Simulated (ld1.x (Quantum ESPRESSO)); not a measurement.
# Pseudopotential generation for Cr (Z = 24): TM, LDA (PZ), scalar-relativistic.

ld1.x (Quantum ESPRESSO) 7.5 was run on this input:

```
&input
   title='Cr', zed=24., rel=1, dft='PZ', iswitch=3,
   config='[Ar] 3d5 4s1 4p0',
   nld=3, rlderiv=4.20, eminld=-2.0, emaxld=5.0, deld=0.02
 /
 &inputp
   pseudotype=2, tm=.true., lloc=0,
   nlcc=.true., rcore=1.60,
   file_pseudopw='Cr.UPF', file_wfcaegen='ae.wfc', file_wfcncgen='nc.wfc', file_beta='beta', file_chi='chi'
 /
3
4P  2  1   0.00   0.00  3.85  3.85  0.0
3D  3  2   5.00   0.00  1.90  1.90  0.0
4S  1  0   1.00   0.00  2.60  2.60  0.0
 &test
   configts(1)='3d5 4s1 4p0'
 /
```

Command:

```bash
ld1.x < Cr.in > Cr.out
```

Output (shortened: banner, matrices, multipoles, cross overlaps and the repeated all-electron block are left out):

```
[... start of the log left out ...]
     s(1S/1S) =  1.000000  <r> =   0.0637  <r2> =    0.0055  r(max) =   0.0417
     s(2S/2S) =  1.000000  <r> =   0.2939  <r2> =    0.1021  r(max) =   0.2428
     s(2P/2P) =  1.000000  <r> =   0.2602  <r2> =    0.0834  r(max) =   0.1988
     s(3S/3S) =  1.000000  <r> =   0.9036  <r2> =    0.9446  r(max) =   0.7764
     s(3P/3P) =  1.000000  <r> =   0.9672  <r2> =    1.1077  r(max) =   0.7961
     s(3D/3D) =  1.000000  <r> =   1.5117  <r2> =    3.2908  r(max) =   0.8369
     s(4S/4S) =  1.000000  <r> =   3.3938  <r2> =   13.4272  r(max) =   2.7441
     s(4P/4P) =  1.000000  <r> =   5.0376  <r2> =   30.4238  r(max) =   3.8457

     ------------------------ End of All-electron run ------------------------

     --------------------- Generating NC pseudopotential ---------------------

      Generating local pot.: lloc=0, matching radius rcloc =   2.6000

      Computing core charge for nlcc:

       r > 1.60 : true rho core
       r < 1.60 : rho core = a sin(br)/r    a=   2.46  b=   1.69

      Integrated core pseudo-charge :   2.99

      Wfc   4P  rcut= 3.846  Using Troullier-Martins method

      Wfc   3D  rcut= 1.910  Using Troullier-Martins method

     ------------------- End of pseudopotential generation -------------------

     Computing logarithmic derivative in   4.22372

 %%%%%%%%%%%%%%%%%%%%%%%%%%%%%%%%%%%%%%%%%%%%%%%%%%%%%%%%%%%%%%%%%%%%%%%%%%%%%%
     Error in routine run_pseudo (1):
     Errors in PS-KS equation
 %%%%%%%%%%%%%%%%%%%%%%%%%%%%%%%%%%%%%%%%%%%%%%%%%%%%%%%%%%%%%%%%%%%%%%%%%%%%%%

     stopping ...
```

The run stopped because the pseudo-atom solver did not find the valence states with the expected number of nodes, which is the usual sign of a ghost state.

The run took about 0.31 s on one core of a shared server CPU.
